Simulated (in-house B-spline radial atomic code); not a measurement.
RPA and G0W0 on B3LYP (VWN-RPA): Ac3+

Configuration [Xe] 4f14 5d10 6s2 6p6, mean-field start B3LYP (VWN-RPA). Computed with an all-electron radial atomic-structure program (B-spline basis): all electrons, scalar-relativistic (spin-free one-electron X2C), finite nucleus, each spin shell either full or empty, empty states to l = 9 with an (l + 1/2)⁻⁴ tail; G0W0 by contour deformation at full frequency.

Without the two-electron picture change, the correlation of inner shells comes somewhat too large for so heavy an element.

Spin-orbit coupling, left out, splits p levels strongly here.

Command:
```bash
python run_gw.py task.json out
```
Settings (radii: box in bohr, nucleus in fm):
```
Z                        89
electrons                86
configuration            [Xe] 4f14 5d10 6s2 6p6
hamiltonian              x2c
method                   b3lyp
lmax                     9
rms_radius               5.66974
spin_polarised           False
box_radius               14.14
intervals                67
```

Time taken, with all properties: 5.3 s on 1 thread of Arm Neoverse V1, with other jobs on the host.

Energies (hartree):

```csv
term,value
mean-field total,-25710.88959
Hartree-Fock functional on these orbitals,-25703.59185
direct second order,-8.7041
second-order exchange,2.1424
SOSEX correction,2.0311
```

(1) What is the RPA correlation energy, and what remains with SOSEX?

Quasi-particle levels (eV):

| level | occupied | mean field | Σx - vxc | Σc | QP weight | G0W0 |
| --- | --- | --- | --- | --- | --- | --- |
| 6p | yes | -42.60 | -3.83 | ? | ? | ? |
| 6d | no | -20.157 | 4.37 | -1.68 | 0.957 | -17.472 |

G0W0 = mean field + (Σx - vxc) + Σc, with Σc (partial-wave tail included) taken at the quasi-particle energy. Only the outer levels were computed. Levels of low weight are left out.

(2) Where does G0W0 put 6p?

## Answers

(1) RPA gives -7.7283 hartree (-2.45 eV per electron); RPA + SOSEX gives -5.6973, and the second-order doubles -6.5617 hartree (no singles). SOSEX takes back 26 % of the RPA value.

(2) At -47.29 eV, with Σc = -0.86 eV and a quasi-particle weight of 0.940. The tabulated removal energy is 44.8 ± 1.4 eV (NIST, semi-empirical); the calculation leaves out spin-orbit coupling, Breit and QED terms, and what these don't explain is the method's own error.
